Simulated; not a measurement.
All-electron atom: Rn2+ in [Hg] 6p3 5f1 (not the ground configuration).

All-electron calculation, scalar-relativistic Kohn-Sham, PBE, spin-unpolarised, spherical densities, finite nucleus; Fermi nuclear charge, rms radius 5.6915 fm. Program: a radial shooting solver on a logarithmic mesh with Libxc functionals.

Energy parts (eV):
total: -640705.89
kinetic: 734158.71
electron-nucleus: -1605186.99
Hartree: 241715.41
exchange-correlation: -11393.03

Orbitals (lengths in bohr, moments of r in powers of bohr; r(max) is where P^2 peaks; r(90%) holds 90 % of the orbital's charge):
[
 {"orbital": "1s", "occ.": "2", "eigenvalue (eV)": "-98574.54", "<1/r>": "109.2", "<r^4>": "2.784e-07", "r(max)": "0.009128", "r(90%)": "0.0277"},
 {"orbital": "2s", "occ.": "2", "eigenvalue (eV)": "-17970.38", "<1/r>": "25.70", "<r^4>": "0.00003936", "r(max)": "0.05343", "r(90%)": "0.0985"},
 {"orbital": "2p", "occ.": "6", "eigenvalue (eV)": "-15248.36", "<1/r>": "22.18", "<r^4>": "0.00003375", "r(max)": "0.04490", "r(90%)": "0.0947"},
 {"orbital": "3s", "occ.": "2", "eigenvalue (eV)": "-4424.218", "<1/r>": "9.515", "<r^4>": "0.001400", "r(max)": "0.1508", "r(90%)": "0.239"},
 {"orbital": "3p", "occ.": "6", "eigenvalue (eV)": "-3654.082", "<1/r>": "8.506", "<r^4>": "0.001599", "r(max)": "0.1519", "r(90%)": "0.248"},
 {"orbital": "3d", "occ.": "10", "eigenvalue (eV)": "-2914.418", "<1/r>": "7.949", "<r^4>": "0.001228", "r(max)": "0.1239", "r(90%)": "0.233"},
 {"orbital": "4s", "occ.": "2", "eigenvalue (eV)": "-1071.576", "<1/r>": "4.123", "<r^4>": "0.02956", "r(max)": "0.3375", "r(90%)": "0.510"},
 {"orbital": "4p", "occ.": "6", "eigenvalue (eV)": "-819.2899", "<1/r>": "3.680", "<r^4>": "0.04010", "r(max)": "0.3577", "r(90%)": "0.552"},
 {"orbital": "4d", "occ.": "10", "eigenvalue (eV)": "-541.5658", "<1/r>": "3.318", "<r^4>": "0.05223", "r(max)": "0.3622", "r(90%)": "0.592"},
 {"orbital": "4f", "occ.": "14", "eigenvalue (eV)": "-238.8746", "<1/r>": "2.951", "<r^4>": "0.07180", "r(max)": "0.3207", "r(90%)": "0.639"},
 {"orbital": "5s", "occ.": "2", "eigenvalue (eV)": "-223.3956", "<1/r>": "1.791", "<r^4>": "0.6198", "r(max)": "0.7197", "r(90%)": "1.09"},
 {"orbital": "5p", "occ.": "6", "eigenvalue (eV)": "-149.7218", "<1/r>": "1.544", "<r^4>": "1.052", "r(max)": "0.8006", "r(90%)": "1.25"},
 {"orbital": "5d", "occ.": "10", "eigenvalue (eV)": "-68.0614", "<1/r>": "1.225", "<r^4>": "2.715", "r(max)": "0.9342", "r(90%)": "1.58"},
 {"orbital": "5f", "occ.": "1", "eigenvalue (eV)": "-7.2918", "<1/r>": "0.4274", "<r^4>": "374.5", "r(max)": "2.161", "r(90%)": "5.50"},
 {"orbital": "6s", "occ.": "2", "eigenvalue (eV)": "-42.2034", "<1/r>": "0.7211", "<r^4>": "18.84", "r(max)": "1.624", "r(90%)": "2.56"},
 {"orbital": "6p", "occ.": "3", "eigenvalue (eV)": "-26.4173", "<1/r>": "0.5729", "<r^4>": "45.58", "r(max)": "1.968", "r(90%)": "3.21"}
]

The highest occupied level is 5f at -7.292 eV. Summed over all electrons, <r^2> = 62.98 bohr^2, which gives a Langevin (diamagnetic) susceptibility term of -49.9 x 10^-6 cm^3/mol. The density falls to 0.001 e/bohr^3 at r = 4.28 bohr. The electron density at the nucleus is 4.094e+06 e/bohr^3 (large components only).

Timing: the run behind this took 0.14 s (wall time) on one thread (processor not recorded).
